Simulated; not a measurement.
All-electron atom: the nobelium ion No2+ in [Hg] 5f14 6p5.5 7p0.5 (fractional occupations, a model configuration). Method: scalar-relativistic Kohn-Sham, PBE, spin-polarised, spherical densities, finite nucleus; open shells are filled with parallel spins first (spin-orbit coupling, left out, can overturn this in heavy ions); Fermi nuclear charge, rms radius 5.9 fm (estimated from 0.836 A^(1/3) + 0.57 fm); computed with a radial shooting solver on a logarithmic mesh with Libxc functionals.

Radial electron density D(r) = 4 pi r^2 rho(r):

```
   r/bohr * D(r) (the largest magnitude, 204, reaches the edge; | marks zero)
 0.001804 |                   *
 0.002484 |                         *
 0.003421 |                                *
 0.004749 |                                      *
  0.00654 |                                        *
 0.009079 |                                       *
   0.0125 |                                   *
  0.01736 |                                    *
   0.0239 |                                            *
  0.03292 |                                                      *
  0.04569 |                                                   *
  0.06293 |                                           *
  0.08735 |                                                   *
   0.1203 |                                                  *
   0.1657 |                                   *
     0.23 |                                        *
   0.3167 |                               *
   0.4396 |               *
   0.6055 |              *
   0.8338 |         *
    1.157 |    *
    1.594 |  *
    2.213 |*
    3.047 *
     4.23 *
    5.825 *
    8.022 *
```

D(r) has 5 maxima, at r = 0.00681, 0.0362, 0.103, 0.247, 0.568 bohr, and minima at 0.0146, 0.0639, 0.178, 0.500 bohr, inside which lie 1.81, 10.66, 30.20, 63.35 electrons.

Timing: the run behind this took 0.54 s of wall time on one thread (processor not recorded).
